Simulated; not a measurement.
This geometry of CH₅AlOSi (9 atoms, charge 0, multiplicity 1) is a first-order saddle point.

Level of theory: RKS PBE0/def2-SVP.

```xyz
9
Properties=species:S:1:pos:R:3
O -1.553 1.762 -0.198
C -0.216 1.642 -0.117
Si 0.852 0.256 0.032
Al 0.249 -2.101 0.148
H -1.970 0.894 -0.165
H 0.252 2.635 -0.155
H 2.275 0.702 0.080
H 0.127 -2.980 -1.173
H -0.016 -2.809 1.549
```

**Question.** Which two structures does it join? (They come from a converged band through this point; their orientation in space is the band's.)

**Answer.** No bond is made or broken. The dihedral C2–Si3–Al4–H8 goes from 0 to -180°. The two ends are copies of one structure, up to a mirror image or an exchange of like atoms.

Image 0:

```xyz
9
Properties=species:S:1:pos:R:3
O -1.422 1.364 -0.598
C -0.152 1.514 -0.231
Si 1.032 0.288 0.278
Al 0.172 -1.913 0.286
H -1.673 0.429 -0.560
H 0.129 2.577 -0.275
H 2.344 0.914 0.599
H -1.362 -1.925 -0.178
H 0.932 -3.248 0.679
```

Image 6:

```xyz
9
Properties=species:S:1:pos:R:3
O -1.423 1.367 -0.599
C -0.152 1.514 -0.231
Si 1.031 0.287 0.276
Al 0.173 -1.914 0.286
H -1.676 0.432 -0.562
H 0.130 2.577 -0.274
H 2.342 0.913 0.599
H 0.936 -3.247 0.682
H -1.361 -1.929 -0.177
```

**Question.** How far does it lie above each of them?

**Answer.** 0.38 eV above the first and 0.38 eV above the second. This is the barrier of this one path; another mechanism may lie lower.

Run time: 2.5 min on 1 thread of Arm Neoverse V2, with other jobs on the host, peak memory 0.19 GiB.
